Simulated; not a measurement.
Correlation energies from several functionals, in hartree. Species: Eu+ [Xe] 4f7 6s1; Sr2+ [Kr]; K [Ar] 4s1; Te+ [Kr] 4d10 5s2 5p3; Tl2+ [Xe] 4f14 5d10 6s1. Method: non-relativistic Kohn-Sham, PBE, spin-polarised, spherical densities, point nucleus; computed with a radial shooting solver on a logarithmic mesh with Libxc functionals. Every spin shell is full or empty, so the densities are truly spherical. Functionals are evaluated on that one density, not self-consistently.

PW92: Eu+ -6.1351; Sr2+ -3.3794; K -1.4889; Te+ -4.8962; Tl2+ -8.3462
Wigner: Eu+ -3.2316; Sr2+ -1.9264; K -0.94762; Te+ -2.6612; Tl2+ -4.2791
PBE: Eu+ -3.4994; Sr2+ -1.8158; K -0.73101; Te+ -2.7346; Tl2+ -4.9159
PBEsol: Eu+ -3.9423; Sr2+ -2.0723; K -0.84921; Te+ -3.0943; Tl2+ -5.4976
AM05: Eu+ -5.7469; Sr2+ -3.1271; K -1.3537; Te+ -4.5662; Tl2+ -7.8701
OP (B88): Eu+ -3.1345; Sr2+ -1.7388; K -0.75287; Te+ -2.5025; Tl2+ -4.2585
revTPSS: Eu+ -3.5348; Sr2+ -1.8446; K -0.75114; Te+ -2.7679; Tl2+ -4.9513
Tao-Mo: Eu+ -3.4036; Sr2+ -1.7379; K -0.67548; Te+ -2.6420; Tl2+ -4.8075

Run times: 5 timed runs behind this needed 0.11 to 0.21 s of wall time each (median 0.16 s), on one thread (processor not recorded).
